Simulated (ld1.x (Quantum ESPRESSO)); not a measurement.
# Building the ultrasoft potential for Cs (Z = 55) (PBEsol, scalar-relativistic).

ld1.x (Quantum ESPRESSO) 7.5 was run on this input:

```
&input
   title='Cs', zed=55., rel=1, dft='PBESOL', iswitch=3,
   config='[Xe] 5d1 6s0 6p0',
   nld=3, rlderiv=5.20, eminld=-2.0, emaxld=5.0, deld=0.02
 /
 &inputp
   pseudotype=3, tm=.true., lloc=-2, rcloc=1.80,
   nlcc=.true., new_core_ps=.true., rcore=1.75,
   which_augfun='PSQ', rmatch_augfun=1.25,
   file_pseudopw='Cs.UPF', file_wfcaegen='ae.wfc', file_wfcncgen='nc.wfc', file_beta='beta', file_chi='chi', file_wfcusgen='us.wfc'
 /
6
6S  1  0   0.00   0.00  3.75  4.80  0.0
6S  1  0   0.00   0.45  3.75  4.80  0.0
6P  2  1   0.00   0.00  1.70  2.35  0.0
6P  2  1   0.00   0.45  1.70  2.35  0.0
5D  3  2   1.00   0.00  3.95  4.60  0.0
5D  3  2   0.00   0.60  3.95  4.60  0.0
 &test
   configts(1)='5d1 6s0 6p0'
 /
```

Command:

```bash
ld1.x < Cs.in > Cs.out
```

The program printed (shortened: banner, matrices, multipoles, cross overlaps and the repeated all-electron block are left out):

```
[... start of the log left out ...]
     s(4D/4D) =  1.000000  <r> =   0.8369  <r2> =    0.8159  r(max) =   0.7172
     s(5D/5D) =  1.000000  <r> =   6.8494  <r2> =   61.6328  r(max) =   3.2959
     s(6S/6S) =  1.000000  <r> =   5.8620  <r2> =   39.6536  r(max) =   4.6770
     s(6P/6P) =  1.000000  <r> =   8.6887  <r2> =   86.0369  r(max) =   7.5208

     ------------------------ End of All-electron run ------------------------

     --------------------- Generating US pseudopotential ---------------------

      Generating local potential from pseudized AE potential:
      Matching radius rcloc =   1.8000
      Enforcing V''(0)=0 (lloc=-2)

      Local pseudo, rcloc= 1.809 Estimated cut-off energy=     9.64 Ry

      Computing core charge for nlcc:

       r > 1.76 : true rho core
      Core charge pseudized with two Bessel functions
      Integrated core pseudo-charge :  12.97
      Wfc-us  6S rcutus= 4.795  Estimated cut-off energy=     5.38 Ry
      Wfc-us  6S rcutus= 4.795  Estimated cut-off energy=     3.32 Ry
      Wfc-us  6P rcutus= 2.323  Estimated cut-off energy=    18.11 Ry
      Wfc-us  6P rcutus= 2.323  Estimated cut-off energy=    20.85 Ry
      Wfc-us  5D rcutus= 4.562  Estimated cut-off energy=     5.38 Ry
      Wfc-us  5D rcutus= 4.562  Estimated cut-off energy=    10.15 Ry

     Q pseudized with Bessel functions
     Expected ecutrho=     310.0787 due to l1=  2   l2=  2

 %%%%%%%%%%%%%%%%%%%%%%%%%%%%%%%%%%%%%%%%%%%%%%%%%%%%%%%%%%%%%%%%%%%%%%%%%%%%%%
     Error in routine chargeps (1):
     negative rho
 %%%%%%%%%%%%%%%%%%%%%%%%%%%%%%%%%%%%%%%%%%%%%%%%%%%%%%%%%%%%%%%%%%%%%%%%%%%%%%

     stopping ...
```

The run stopped because the spherical valence density built from the smooth waves and the augmentation charge turned negative at some radius.

The run took about 0.25 s on one core of a shared server CPU.
